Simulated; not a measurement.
All-electron atom: the fermium ion Fm+ in [Rn] 5f12 7s1 (the NIST ground configuration). Method: scalar-relativistic Kohn-Sham, BLYP, spin-polarised, spherical densities, point nucleus; open shells are filled with parallel spins first (spin-orbit coupling, left out, can overturn this in heavy ions); computed with a radial shooting solver on a logarithmic mesh with Libxc functionals.

Unscreened Slater integrals over Kohn-Sham orbitals (hartree). They are taken over the spin-up orbitals.

integral      value
F0(7s,7s)   0.26106
F0(7s,5f)   0.33039
G3(7s,5f)  0.018111
F0(7s,6p)   0.31969
G1(7s,6p)  0.034810
F0(7s,6s)   0.32765
G0(7s,6s)  0.011940
F0(5f,5f)   0.82450
F2(5f,5f)   0.40267
F4(5f,5f)   0.26133
F6(5f,5f)   0.19140
F0(5f,6p)   0.63897
F2(5f,6p)   0.27399
G2(5f,6p)   0.17770
G4(5f,6p)   0.13021
F0(5f,6s)   0.75628
G3(5f,6s)   0.23206
F0(6p,6p)   0.56130
F2(6p,6p)   0.30481
F0(6p,6s)   0.62273
G1(6p,6s)   0.37322
F0(6s,6s)   0.71987

Derived for the open shells (J is the average intra-shell exchange parameter used in DFT+U). 5f: F4/F2 = 0.649, F6/F2 = 0.475, J = (286 F2 + 195 F4 + 250 F6)/6435 = 0.03325 hartree.

Time and hardware: the calculation behind this needed 0.43 s of wall time on one thread (processor not recorded).
